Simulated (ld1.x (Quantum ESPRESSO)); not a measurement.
Logarithmic derivatives: Th, PAW

* Element: thorium
* Generator: ld1.x (Quantum ESPRESSO) 7.5
* Type: PAW
* Functional: LDA (PZ)
* Relativity: scalar-relativistic
* Frozen core: [Xe] 4f14 5d10
* Valence charge: 12
* Reference configuration: 5f0 6s2 6p6 6d2 7s1.5 7p0 (charge +0.5)
* Partial waves: 6s (bound): rcut 1.95, rcutus 2.70 bohr; 7s (bound): rcut 1.95, rcutus 2.70 bohr; 6p (bound): rcut 3.05, rcutus 3.80 bohr; 7p (bound, empty): rcut 3.05, rcutus 3.80 bohr; 6d (bound): rcut 3.50, rcutus 4.70 bohr; 6d channel at 0.2 Ry: rcut 3.50, rcutus 4.70 bohr; 5f (bound, empty): rcut 1.55, rcutus 2.05 bohr; 5f channel at 1.8 Ry: rcut 1.55, rcutus 2.05 bohr
* Local potential: all-electron potential smoothed inside 2.30 bohr (lloc = -1)
* Core correction: Bessel-smoothed model core inside 1.75 bohr
* Augmentation charge: BESSEL, radius 1.20 bohr

The phase is arctan(r·u′/u) with u = r·R(r), unwrapped; energies in Ry, scanned from -6 to 5 Ry. A pole is an energy at which the radial function vanishes at the test radius. The pseudo phase is shifted by a multiple of π to meet the all-electron one at the reference energy, and phase errors are pseudo minus all-electron; the curves can meet again beyond the range given. Levels narrower than the energy grid can be missing from the lists of poles. n/a: not evaluated, since a narrow level or a reset projector energy made the automatic matching unsafe.

Q: For each channel, where are the poles, and over which energies does the pseudopotential scatter like the atom?

A:

| channel | radius (bohr) | reference energy (Ry) | poles, all-electron | poles, pseudo | unbroken range about the reference energy with phases within 0.05 rad | phase error 1 Ry above the reference energy (rad) |
| --- | --- | --- | --- | --- | --- | --- |
| s | 5.11 | -0.52 | -0.28, 1.93 | -0.28, 1.93, 4.04 | below 3.2 | -0.001 |
| p | 5.11 | -0.25 | -1.92, 0.31, 2.75 | -1.93, 0.29, 1.85, 4.13 | -1.9 to 0.8 | -0.037 |
| d | 5.11 | -0.44 | -0.35, 1.33, 4.07 | -0.23, 0.75, 4.70 | -0.5 to -0.4 | -0.337 |
| f | 5.11 | -0.51 | 0.96, 3.03 | 0.96, 3.03 | n/a | n/a |

The ghost test of this file was not conclusive. Its overlap operator is not positive definite in a basis up to 400 Ry (lowest eigenvalue d -2.02), so the file is unfit for use: the generalised eigenproblem breaks down once the basis is large enough, and its test numbers describe a broken file.

Phases in the f channel:

```tsv
E (Ry)	all-electron	pseudo
-6.00	1.491	1.491
-5.74	1.489	1.489
-5.48	1.487	1.487
-5.22	1.485	1.485
-4.96	1.483	1.483
-4.70	1.481	1.481
-4.44	1.478	1.478
-4.18	1.475	1.475
-3.92	1.472	1.472
-3.66	1.469	1.469
-3.40	1.465	1.465
-3.14	1.460	1.460
-2.88	1.456	1.456
-2.62	1.450	1.450
-2.36	1.444	1.444
-2.10	1.436	1.436
-1.84	1.427	1.427
-1.58	1.416	1.416
-1.32	1.401	1.401
-1.06	1.381	1.381
-0.80	1.352	1.352
-0.54	1.224	1.222
-0.28	-1.875	-1.875
-0.02	-2.046	-2.046
0.24	-2.822	-2.823
0.50	-4.320	-4.320
0.76	-4.619	-4.619
1.02	-4.736	-4.736
1.28	-4.830	-4.830
1.54	-4.977	-4.977
1.80	-5.631	-5.632
2.06	-7.412	-7.412
2.32	-7.686	-7.687
2.58	-7.776	-7.776
2.84	-7.826	-7.826
3.10	-7.864	-7.864
3.36	-7.899	-7.899
3.62	-7.940	-7.941
3.88	-8.004	-8.007
4.14	-8.159	-8.168
4.40	-9.211	-9.325
4.66	-10.653	-10.670
4.92	-10.839	-10.845
```

The calculation behind this took 1.9 s (wall time) on one thread (processor not recorded).
